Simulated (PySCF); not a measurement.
## Structure elucidation problem

Molecular formula: C4H7NO2Si. Simulated spectra:

1H NMR (400 MHz, computed): δ 6.23 (br s, 1H), 4.69 (s, 3H), 3.89 (s, 2H), -0.11 (br s, 1H).

13C{1H} NMR (computed): δ 157.9 (C), 98.5 (C), 81.8 (C), 37.3 (CH2).

Single conformer, fast rotation and ring inversion assumed for equivalent nuclei, non-relativistic, isolated molecule. Shielding tensors at PBE0/pcSseg-1 (GIAO); geometry: GFN2-xTB; PySCF.

References, each an isolated molecule treated in the same way: 1H, 13C vs TMS.

Question: Choose the structure that fits.
A. O=C(O)C#CCN[SiH3]
B. O=CN[Si@@H]1C=CCO1
C. N#C[SiH]1OCCCO1

Answer: A. 

Rings plus π bonds: 3 (no ring in the answer). 4 carbon signals for 4 carbons: no two carbons are equivalent. Carbon types of the structure: 3 × C, 1 × CH2, leaving 5 H on heteroatoms. δC 157.9: carboxylic acid carbon; lone-pair donation from the attached heteroatom keeps it upfield of a ketone carbonyl. δC 98.5, 81.8: alkyne carbon; sp carbons lie upfield of alkene carbons because the cylindrical π system leaves one tensor component strongly shielded. δC 37.3: propargylic sp3 CH2 bonded to N; deshielded by the electronegative neighbour. δH 6.23: hydrogen on an acid hydroxyl oxygen; exchangeable, gas-phase position. δH -0.11: hydrogen on a nitrogen bonded to C, Si; exchangeable, gas-phase position.

The others: N#C[SiH]1OCCCO1 would give 3 carbon signals, not 4; O=CN[Si@@H]1C=CCO1 would give 6 signals for carbon-bound and other non-exchanging H, not 2.

OH and NH positions are those of a molecule without intermolecular hydrogen bonds; in solution they move with solvent, concentration and temperature, and exchange usually removes their couplings. Shifts are as computed. Against solution values, carbons near 30 ppm lie about +3 ppm off and those near 130 ppm about +5 ppm. Of 1309 compounds with measured shifts, 239 miss one by over three times the rms of a fit or turn the order of signals round; such compounds aren't used in these exercises. Hydrogen bonding in solution deshields acid and N–H amide carbonyl carbons by as much as 10 ppm beyond these values. No couplings were computed; multiplicities are counted from neighbouring protons, with m where these are inequivalent, close in shift, in a saturated or five-membered ring or joined by F or P, and br s for small geminal =CH2 splittings.

Timing: 3 timed runs behind this (PBE0/pcSseg-1 NMR shielding; inputs of 15 atoms) took 26 to 59 s of wall time each, on one thread of Arm Neoverse N1 or Arm Neoverse V1. The hosts were shared with other jobs.
